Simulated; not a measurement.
The numbers below are computed, except where a source is named.
Neutral chlorine, 17 electrons, occupied as [Ne] 3s2 3p5.

Level of theory: Dirac Kohn-Sham, LDA (Slater exchange, Perdew-Wang correlation), spin-unpolarised, spherical densities, finite nucleus; open shells fill j = l - 1/2 first; Fermi nuclear charge, rms radius 3.3654 fm (a radial shooting solver on a logarithmic mesh with Libxc functionals).

Energy parts (eV):
| part | energy |
|---|---|
| total | -12520.494 |
| kinetic | 12576.043 |
| electron-nucleus | -29903.204 |
| Hartree | 5533.777 |
| exchange-correlation | -727.110 |

Orbitals (lengths in bohr, moments of r in powers of bohr; r(max) is where P^2 peaks):
[
 {"orbital": "1s1/2", "occ.": "2", "eigenvalue (eV)": "-2741.611", "r(max)": "0.05962"},
 {"orbital": "2s1/2", "occ.": "2", "eigenvalue (eV)": "-251.6717", "r(max)": "0.3629"},
 {"orbital": "2p1/2", "occ.": "2", "eigenvalue (eV)": "-192.7026", "r(max)": "0.3002"},
 {"orbital": "2p3/2", "occ.": "4", "eigenvalue (eV)": "-191.0097", "r(max)": "0.3020"},
 {"orbital": "3s1/2", "occ.": "2", "eigenvalue (eV)": "-20.6835", "r(max)": "1.278"},
 {"orbital": "3p1/2", "occ.": "2", "eigenvalue (eV)": "-8.7794", "r(max)": "1.420"},
 {"orbital": "3p3/2", "occ.": "3", "eigenvalue (eV)": "-8.6526", "r(max)": "1.427"}
]

The highest occupied level is 3p3/2 at -8.653 eV. The density falls to 0.001 e/bohr^3 at r = 3.92 bohr. The electron density at the nucleus is 3565 e/bohr^3.

Run time: the run behind this took 0.05 s of wall time on one thread of AMD EPYC 7R43. The host was shared, so the time is rough.
